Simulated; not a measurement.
Values are calculated unless marked as measured or tabulated.
Species: Cr9+. Configuration: [He] 2s2 2p5 3s2 3p4 (not the ground configuration). Code: a radial shooting solver on a logarithmic mesh with Libxc functionals. Model: scalar-relativistic Kohn-Sham, BLYP, spin-polarised, spherical densities, finite nucleus; open shells are filled with parallel spins first; Fermi nuclear charge, rms radius 3.6452 fm.

Unscreened Slater integrals over Kohn-Sham orbitals (eV). They are taken over the spin-up orbitals.

integral,value
"F0(3p,3p)",31.196
"F2(3p,3p)",15.853
"F0(3p,3s)",31.209
"G1(3p,3s)",20.702
"F0(3p,2p)",41.694
"F2(3p,2p)",9.4125
"G0(3p,2p)",3.7658
"G2(3p,2p)",4.0110
"F0(3s,3s)",31.266
"F0(3s,2p)",41.174
"G1(3s,2p)",3.8258
"F0(2p,2p)",98.134
"F2(2p,2p)",46.326

Derived for the open shells (J is the average intra-shell exchange parameter used in DFT+U). 2p: J = F2/5 = 9.265 eV. 3p: J = F2/5 = 3.171 eV; in LS coupling 1D lies 6 F2/25 = 3.805 eV above 3P.

Time and hardware: the calculation behind this took 0.11 s of wall time on one thread (processor not recorded).
